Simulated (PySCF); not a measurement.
C4H13BCl2N2Si.
Geometry (PBE0-D3(BJ)/def2-SVP, Å), atoms numbered from 1 in this order:
```xyz
23
C4H13BCl2N2Si angstrom
C     -1.1648    0.1546    2.1002
N     -0.5050    0.2252    0.8212
C     -1.3232   -0.1582   -0.2992
Si     1.0493    0.9696    0.6788
N      2.1351    0.1833    1.8073
C      2.1071   -1.2498    1.9963
C      3.1348    0.9316    2.5823
B      4.2878    0.9129    1.5306
Cl     5.4386   -0.4159    1.4447
Cl     4.3695    2.1500    0.2785
H     -0.4650    0.4197    2.9077
H     -1.5335   -0.8682    2.3082
H     -2.0345    0.8381    2.1661
H     -1.6915   -1.1965   -0.1904
H     -2.2127    0.4923   -0.4161
H     -0.7469   -0.1046   -1.2343
H      1.4066    0.8280   -0.7655
H      1.1199    2.4105    1.0798
H      1.9667   -1.5032    3.0637
H      1.2593   -1.6714    1.4368
H      3.0290   -1.7512    1.6521
H      2.7628    1.9424    2.8115
H      3.3475    0.4130    3.5304
```

Method used: PBE0-D3(BJ)/def2-SVP geometry optimisation, gas phase (PySCF).

Take the most abundant isotopes and a rigid rotor. The values belong to one conformer with, in the numbering `[CH3:1][N:2]([CH3:3])[SiH2:4][N:5]([CH3:6])[CH2:7][B:8]([Cl:9])[Cl:10]`, C1–N2–Si4–N5 55°, N2–Si4–N5–C6 41°, Si4–N5–C7–B8 -87°, N5–C7–B8–Cl9 -87°.

Problem. Give the principal moments of inertia and the rotational constants in cm⁻¹.

Solution. Ia = 341.23, Ib = 1192.99, Ic = 1352.42 u·Å²; 505379 MHz·u·Å²/I gives 1481, 423.6 and 373.7 MHz, that is A = 0.04940, B = 0.01413, C = 0.01246 cm⁻¹.

Problem. What kind of rotor is it?

Solution. A near-prolate asymmetric top; Ray's κ = -0.910.

Problem. What does the inertial defect say?

Solution. Not planar: Δ = Ic − Ia − Ib = -181.80 u·Å². For a rigid frame Δ = −2 Σ m c², so Σ m c² = 90.90 u·Å² lies off the ab plane: 25.57 from hydrogen and 65.33 from heavier atoms. The atom farthest from that plane is 2.15 Å away.

Problem. Give the other two planar moments, Paa and Pbb, and the rms extents of the mass along the axes.

Solution. Paa = Σ m a² = (Ib + Ic − Ia)/2 = 1102.09 and Pbb = Σ m b² = (Ia + Ic − Ib)/2 = 250.33 u·Å². With the mass M = 198.03 u, the rms extents √(P/M) along a, b and c are 2.36, 1.12, 0.68 Å.

Problem. Where do the levels up to J = 5 lie, in K?

Solution. Above 0(0,0), as E/k:
J = 1: 1(0,1) 0.038, 1(1,1) 0.089, 1(1,0) 0.091
J = 2: 2(0,2) 0.115, 2(1,2) 0.163, 2(1,1) 0.170, 2(2,1) 0.323, 2(2,0) 0.323
J = 3: 3(0,3) 0.229, 3(1,3) 0.274, 3(1,2) 0.289, 3(2,2) 0.437, 3(2,1) 0.438, 3(3,1) 0.697, 3(3,0) 0.697
J = 4: 4(0,4) 0.381, 4(1,4) 0.422, 4(1,3) 0.446, 4(2,3) 0.590, 4(2,2) 0.592, 4(3,2) 0.850, 4(3,1) 0.850, 4(4,1) 1.214, 4(4,0) 1.214
J = 5: 5(0,5) 0.571, 5(1,5) 0.607, 5(1,4) 0.643, 5(2,4) 0.782, 5(2,3) 0.784, 5(3,3) 1.042, 5(3,2) 1.042, 5(4,2) 1.405, 5(4,1) 1.405, 5(5,1) 1.873, 5(5,0) 1.873

Problem. Which lines would a microwave search look for?

Solution. The dipole components are |μa| = 2.12 D, |μb| = 1.31 D, |μc| = 0.71 D. Intensities carry the squares of the components, which stand as 1.00 : 0.38 : 0.11 (a : b : c). Some lines, for components of 0.1 D or more:

| type | branch | J(Ka,Kc) | MHz | lower level (cm⁻¹) |
| --- | --- | --- | --- | --- |
| b | R | 2(0,2) ← 1(1,1) | 535 | 0.062 |
| a | R | 1(0,1) ← 0(0,0) | 797 | 0.000 |
| c | Q | 2(1,2) ← 2(0,2) | 1009 | 0.080 |
| c | Q | 1(1,1) ← 1(0,1) | 1057 | 0.027 |
| b | Q | 1(1,0) ← 1(0,1) | 1107 | 0.027 |
| b | Q | 2(1,1) ← 2(0,2) | 1159 | 0.080 |
| a | R | 2(1,2) ← 1(1,1) | 1545 | 0.062 |
| a | R | 2(0,2) ← 1(0,1) | 1593 | 0.027 |
| a | R | 2(1,1) ← 1(1,0) | 1645 | 0.064 |
| b | R | 1(1,1) ← 0(0,0) | 1855 | 0.000 |
| c | R | 1(1,0) ← 0(0,0) | 1905 | 0.000 |
| b | R | 2(1,2) ← 1(0,1) | 2602 | 0.027 |
| c | R | 2(1,1) ← 1(0,1) | 2752 | 0.027 |
| c | Q | 2(2,1) ← 2(1,1) | 3172 | 0.118 |
| b | Q | 2(2,0) ← 2(1,1) | 3174 | 0.118 |
| b | Q | 2(2,1) ← 2(1,2) | 3322 | 0.113 |
| c | R | 2(2,0) ← 1(1,0) | 4819 | 0.064 |
| c | R | 2(2,1) ← 1(1,1) | 4867 | 0.062 |
| b | R | 2(2,0) ← 1(1,1) | 4868 | 0.062 |

PBE0-D3(BJ)/def2-SVP frequencies: not computed here. These are rigid-rotor constants of the computed structure; measured ground-state constants (B0) also hold zero-point vibration. A rigid rotor knows nothing of internal rotation, which can split or shift real lines. Quadrupole hyperfine structure (11B, 14N, 35Cl) is left out.

Timing: the PBE0-D3(BJ)/def2-SVP geometry optimisation behind this (23 atoms in its input) took 11 min on one thread of Arm Neoverse V2, with a peak memory of 1.2 GiB. The host was shared, so the time is rough.
